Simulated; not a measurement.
Isolated molecules relaxed with PBE0-D4/def2-TZVP; ΔE leaves out vibrations. CCSD(T)/CBS is the MP2 limit (def2-TZVPP, def2-QZVPP) plus CCSD(T) − MP2 in def2-TZVPP, frozen cores. Scalar relativity is left out up to krypton. One conformer a species, not always the lowest.

Reaction (redistribution): `C[N]([SiH3])[ZnH]` + `NCO[SiH2]F` → `F[SiH2][O][ZnH]` + `CN([SiH3])CN`

```json
{"species": "`C[N]([SiH3])[ZnH]`", "CCSD(T)/CBS(def2) energy (Eh)": "-2164.42679"}
{"species": "`NCO[SiH2]F`", "CCSD(T)/CBS(def2) energy (Eh)": "-560.51214"}
{"species": "`F[SiH2][O][ZnH]`", "CCSD(T)/CBS(def2) energy (Eh)": "-2244.35972"}
{"species": "`CN([SiH3])CN`", "CCSD(T)/CBS(def2) energy (Eh)": "-480.60402"}
```

Problem. Work out ΔE.

Solution. ΔE = (-2244.35972) + (-480.60402) − (-2164.42679) − (-560.51214) = -0.02481 Eh = -15.6 kcal/mol.

Largest T1 diagnostic among the species: 0.015.

Leaving LDA and LC-ωPBE aside and taking each functional with its dispersion term where it has one, the values, not all of them listed here, spread over 2.6 kcal/mol, from BHLYP-D4 to PBE-D4. From r2SCAN to r2SCAN0 (25 % exact exchange), in def2-TZVPP and without D4, ΔE moves by −1.1 kcal/mol. In def2-TZVPP, CCSD(T) changes the Hartree–Fock value by +1.6 kcal/mol (the triples alone add +0.5 kcal/mol) and MP2 changes it by +1.3 kcal/mol.

Wall-clock times of runs on species here (7 to 15 atoms): PBE-D4/def2-TZVPP single point (4 runs), 1.6 to 2.2 s each on 2 to 4 threads; CCSD(T)/def2-TZVPP single point (2 runs), 2.7 to 3.3 min each on 4 threads. They ran on various AMD EPYC, Arm Neoverse and Intel Xeon processors. The hosts were shared with other jobs. The program was a development build.
